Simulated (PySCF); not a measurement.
# Static response to an electric field

Species: C4H6F4.
Structure used (GFN2-xTB, normal-mode sample at 300 K), in Å, numbered top down from 1:
```
atom  x, y, z in Å
C1    -1.5559    0.8471    0.0738
C2    -0.8134   -0.4339   -0.3559
F3    -1.6475   -1.5848   -0.1284
C4     0.4638   -0.7823    0.3940
C5     1.6407    0.1745    0.2373
F6     2.7122   -0.3176    0.8943
F7     2.1024    0.3541   -1.0223
F8     1.4524    1.3217    0.7931
H9    -1.9136    0.8645    1.1333
H10   -2.3528    1.1029   -0.6600
H11   -0.8848    1.6581   -0.1336
H12   -0.7147   -0.3882   -1.4864
H13    0.7831   -1.7574    0.2462
H14    0.2569   -0.6841    1.4434
```

Level: PBE0/def2-SVPD (PySCF), static field, nuclei fixed, core orbitals frozen in the response. The polarisability tensor in these axes (au):

```
x   57.92 -0.71  1.26
y   -0.71 52.26 -0.39
z    1.26 -0.39 50.08
```

Q: Diagonalise the tensor; give its mean and Δα, where Δα² is half the sum of the squared differences of the eigenvalues.

A: Principal values 49.85, 52.19 and 58.21 au; mean 53.42 au = 7.92 Å³ = 8.81 × 10⁻⁴⁰ C²·m²/J; Δα = 7.47 au (14 % of the mean).

Q: What is the dipole moment, and where does it point?

A: (-1.07, 0.81, -0.01) D, 1.35 D in size, pointing from the negative to the positive side. Measured along this direction, the outermost atoms are F6 at the negative end and H10 at the positive end.

Q: Rayleigh depolarisation ratio (linearly polarised light, static tensor)?

A: ρ = 3Δα²/(45ᾱ² + 4Δα²) = 167.5/(128407 + 223.4) = 0.0013.

Q: Refractivity n − 1 of an ideal gas of it at 273.15 K and 1 atm, from the electronic α?

A: N = p/kT = 2.6868 × 10¹⁹ cm⁻³, so n − 1 = 2π × N × 7.92 × 10⁻²⁴ cm³ = 1336 × 10⁻⁶ at long wavelengths.

Q: Traceless (Buckingham) quadrupole moment about the centre of nuclear charge: eigenvalues?

A: -11.59, 4.57, 7.02 D·Å. The values depend on the origin, since the dipole doesn't vanish. The electronic extent ⟨r²⟩ about the same centre is 1055 bohr², a root-mean-square distance of 2.12 Å for the 66 electrons.

Q: In a dilute gas of rigid molecules at 298 K, how does the orientational term μ²/3kT compare with the electronic polarisability?

A: In Gaussian units μ²/3kT = 14.67 Å³ against 7.92 Å³, a ratio of 1.85; the Debye molar polarisation (4π/3)N_A(α + μ²/3kT) is 57.0 cm³/mol, leaving out the vibrational part.

The geometry is no minimum: it is one classical normal-mode sample at 300 K about the GFN2-xTB minimum, 0.49 eV above it at that level.

The TDDFT PBE0/def2-SVPD run behind this (14 atoms in its input) took 30 s (wall time) on one thread (processor not recorded).
